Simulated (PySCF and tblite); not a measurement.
The numbers below are computed, except where a source is named.
System: [Pt(C2H4)Cl3]- (charge -1), with the starting minimum (Å):

```
 1 Pt   -1.050    0.002   -0.009
 2 C     0.961   -0.007    0.707
 3 C     0.970    0.006   -0.699
 4 H     1.123    0.921    1.262
 5 H     1.121   -0.945    1.245
 6 H     1.137   -0.923   -1.252
 7 H     1.139    0.943   -1.235
 8 Cl   -0.991    2.371    0.013
 9 Cl   -3.405    0.004   -0.025
10 Cl   -0.996   -2.368   -0.029
```

Motion: rotation of the η² ligand (C2, C3) about its axis to Pt1. GFN2-xTB gives an electronic barrier of 7.4 kcal/mol.

Atoms heavier than Kr carry effective core potentials. The ion is treated without a counter-ion. Spin–orbit effects of heavy atoms on shieldings are missing.

(1) What does PBE/pcSseg-1 (def2-TZVP on Pt) + D3(BJ) give on B3LYP-D3(BJ)/def2-SVP geometries?

(2) And the level of the geometries itself, B3LYP-D3(BJ)/def2-SVP?

Programs: tblite and PySCF.

## Answers

(1) A barrier of 17.1 kcal/mol, 9.7 above the tight-binding barrier (from unrounded values) and, with GFN2-xTB thermal terms, ΔG‡(298 K) = 17.6 kcal/mol and k = 1.4 s⁻¹ (2 equivalent paths).

(2) 16.8 kcal/mol.

The calculation behind this (10 atoms in its input) took 4.8 min of wall time on one thread of Arm Neoverse N1, with a peak memory of 0.71 GiB. The host was shared, so the time is rough.
